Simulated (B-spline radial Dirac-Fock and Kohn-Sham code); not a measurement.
Core and valence levels of U⁷⁶⁺

System: U⁷⁶⁺, [Ne] 3s2 3p4; nuclear rms radius 5.8571 fm (A = 238).

The computed values come from a radial B-spline solver: multi-electron Dirac-Fock with separately optimised hole states, Breit and Lamb-shift corrections added in first order. Electron correlation is not included. Energies are counted from the vacuum level. Not every subshell is listed.

All terms are in eV, carry their sign (relaxation lowers the binding energy) and add up to the binding energy; ⟨r⟩ is the mean radius of the orbital in the initial state.

| subshell | −ε (Koopmans) | relaxation | Breit | QED | binding energy | ⟨r⟩ (bohr) |
| --- | --- | --- | --- | --- | --- | --- |
| 1s | 123405.1 | -37.73 | -476.27 | -256.80 | 122634.3 | 0.014 |
| 2s | 28614.5 | -7.61 | -58.54 | -43.57 | 28504.8 | 0.056 |
| 2p1/2 | 27872.6 | -10.56 | -95.06 | -3.79 | 27763.2 | 0.045 |
| 3s | 11380.3 | -0.88 | -14.41 | -11.78 | 11353.3 | 0.138 |
| 3p | 10408.1 | -0.92 | -15.67 | -1.93 | 10389.5 | 0.144 |

For the deepest level, K (1s), the Breit terms make up -0.388 % of the binding energy, QED -0.209 % and orbital relaxation -0.031 %.

Going to the tabulated ground configuration of the next ion removes an electron from M2,3 (3p), computed at 10389.5 eV. NIST lists 10040 ± 110 eV as the ionisation energy of this species (theoretical), -349.55 eV from the computed value. Where a p, d or f shell is open in either ion the computed value averages over both j values and all terms, while the table refers to the lowest levels; that difference holds spin-orbit splitting (largest in heavy or highly charged ions), term energies where several electrons share open shells, and correlation, and it can reach 10 % or more.
